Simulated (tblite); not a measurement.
Compound: C4H9NP2.
Cartesian coordinates in Å at the GFN2-xTB level; atoms count from 1:
```
atom  x, y, z in Å
C1     3.482    0.173    0.358
C2     2.846   -0.973    0.147
P3     1.116   -1.189   -0.332
P4     0.337    0.319    0.811
N5    -1.295    0.250    0.451
C6    -1.860   -0.689   -0.485
C7    -2.207    1.194    1.048
H8     4.528    0.199    0.621
H9     2.977    1.123    0.290
H10    3.398   -1.906    0.187
H11   -2.941   -0.574   -0.518
H12   -1.447   -0.531   -1.487
H13   -1.614   -1.712   -0.187
H14   -1.657    1.836    1.734
H15   -2.678    1.817    0.282
H16   -2.991    0.673    1.604
```

Calculated harmonic vibrations of the isolated species, GFN2-xTB (tblite), most abundant isotopes, no scaling. Errors from tens to a few hundred cm⁻¹ against measured bands are possible. One conformer, not necessarily the lowest. The optimisation stopped once no atom felt more than 0.01 eV/Å.

Lowest wavenumbers of the output (negative numbers stand for imaginary wavenumbers):
```
mode    cm-1
  1     -36.4
  2      72.5
  3     110.5
  4     114.6
  5     151.5
  6     181.2
  7     198.4
  8     247.2
```

Question: Is this structure a minimum?

Answer: Not by this Hessian. 1 mode is imaginary beyond 20i (36i cm⁻¹), so at this level the point lies at or near a first-order saddle. The curvature is small, so loose convergence or finite differences may be the whole cause.

Question: Which atoms move in the imaginary mode?

Answer: 36i: C7 (N-methyl carbon) 17 %, H11 (methyl hydrogen) 16 %, N5 (nitrogen bonded to 2 C and P) 13 %, P3 (phosphorus bonded to C and P) 11 %. These are shares of the mass-weighted motion.

Question: What is the remedy?

Answer: Step along that mode in both directions, optimise again with tighter thresholds and repeat the frequencies. The zero-point energy of this point (77.8 kcal/mol) counts the 41 real modes alone, and thermal corrections from it aren't those of a minimum.
